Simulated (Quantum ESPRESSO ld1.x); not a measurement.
All-electron atom: Pa43+ in [Kr] 4d10 4f2 (the NIST ground configuration). Calculated with ld1.x of Quantum ESPRESSO 7.5: scalar-relativistic Kohn-Sham, LDA (Slater exchange, VWN5 correlation), spin-polarised, spherical densities, point nucleus; open shells are filled with parallel spins first.

Unscreened Slater integrals over Kohn-Sham orbitals (eV). They are taken over the spin-up orbitals. Empty in this configuration: 5p, 5s.

F0(5p,5p): 41.893
F2(5p,5p): 22.176
F0(5p,5s): 43.025
G1(5p,5s): 28.715
F0(5p,4f): 50.978
F2(5p,4f): 17.439
G2(5p,4f): 4.8708
G4(5p,4f): 4.7764
F0(5p,4d): 50.300
F2(5p,4d): 18.227
G1(5p,4d): 5.1206
G3(5p,4d): 5.2968
F0(5s,5s): 44.321
F0(5s,4f): 53.211
G3(5s,4f): 5.5817
F0(5s,4d): 52.456
G2(5s,4d): 6.2011
F0(4f,4f): 80.678
F2(4f,4f): 43.293
F4(4f,4f): 28.401
F6(4f,4f): 20.830
F0(4f,4d): 76.617
F2(4f,4d): 38.172
F4(4f,4d): 24.786
G1(4f,4d): 38.681
G3(4f,4d): 26.867
G5(4f,4d): 19.797
F0(4d,4d): 74.435
F2(4d,4d): 37.900
F4(4d,4d): 25.788

Derived for the open shells (J is the average intra-shell exchange parameter used in DFT+U). 4f: F4/F2 = 0.656, F6/F2 = 0.481, J = (286 F2 + 195 F4 + 250 F6)/6435 = 3.594 eV.

Cost: the calculation behind this took 0.89 s of wall time on one thread (processor not recorded).
